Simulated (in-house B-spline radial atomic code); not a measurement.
The numbers below are computed, except where a source is named.
# What the choice of pseudopotential does to G0W0 on PBE0: Ra

All numbers come from a B-spline radial code for spherical atoms, non-relativistic (model numbers for so heavy an element), configuration [Rn] 7s2, open shells at high spin. Semilocal Troullier-Martins pseudo-atoms, one channel per l, are made with PBE or LDA for several valence sets and radii, with or without a model core, and set against the all-electron atom. One channel fits only the lowest state of its l, so a second state of that l is approximate. All electrons give 7s: PBE0 -3.420 eV, G0W0 -4.975 eV. Potentials are made in the ion's own configuration unless the neutral atom is named, and a smooth local potential serves every l without a channel. Potentials that miss their own reference levels by more than 6 millihartree, or need radii over 3.5 bohr, are left out. Columns give pseudo minus all-electron, in eV; a dash marks a level in the core or of low weight.

```tsv
valence	made with	radii (bohr)	model core (bohr)	7s PBE0	7s G0W0
6p 7s	PBE	s 3.40 p 1.53 d 2.14	none	-0.07	-0.24
6p 7s	LDA	s 3.40 p 1.91 d 2.70	none	-0.09	-0.25
6p 7s	PBE	s 3.40 p 1.53 d 2.14	1.54	-0.08	-0.23
6p 7s	LDA	s 3.40 p 1.91 d 2.70	1.54	-0.08	-0.22
6p 7s	PBE	s 3.40 p 2.19 d 3.07	1.54	-0.08	-0.21
6p 7s	PBE	s 3.40 p 2.48 d 3.40	1.54	-0.08	-0.21
6s 6p 7s	PBE	s 1.55 p 1.72 d 2.40	none	-0.09	-0.10
6s 6p 7s	PBE	s 1.72 p 1.91 d 2.67	none	-0.04	-0.04
6s 6p 7s	PBE	s 1.98 p 2.19 d 3.07	none	-0.04	-0.04
6s 6p 7s	PBE	s 1.55 p 1.72 d 2.40	1.41	-0.06	-0.05
6s 6p 7s	PBE	s 1.72 p 1.91 d 2.67	1.41	-0.02	-0.01
6s 6p 7s	PBE	s 2.24 p 2.48 d 3.40	1.41	-0.06	-0.06
5d 6s 6p 7s	PBE	s 1.98 p 2.19 d 1.01	0.74	-0.03	-0.09
5d 6s 6p 7s	LDA	s 2.20 p 2.48 d 1.15	0.74	-0.07	-0.15
```

(1) How does the G0W0 shift of 7s, which all sets hold, depend on the valence set?

Answers

(1) Mean size: 6s 6p 7s: 0.05 eV; 5d 6s 6p 7s: 0.12 eV; 6p 7s: 0.23 eV. A larger valence set can do worse when it takes only part of a shell, whose exchange with the frozen rest is then left to the functional. The means mix radii and the functional used in making the potentials.

Run times: 14 timed runs behind this needed 39 to 99 s of wall time each (median 70 s), on one thread of various Arm Neoverse and Intel Xeon processors. The hosts were shared with other jobs, which can slow a run.
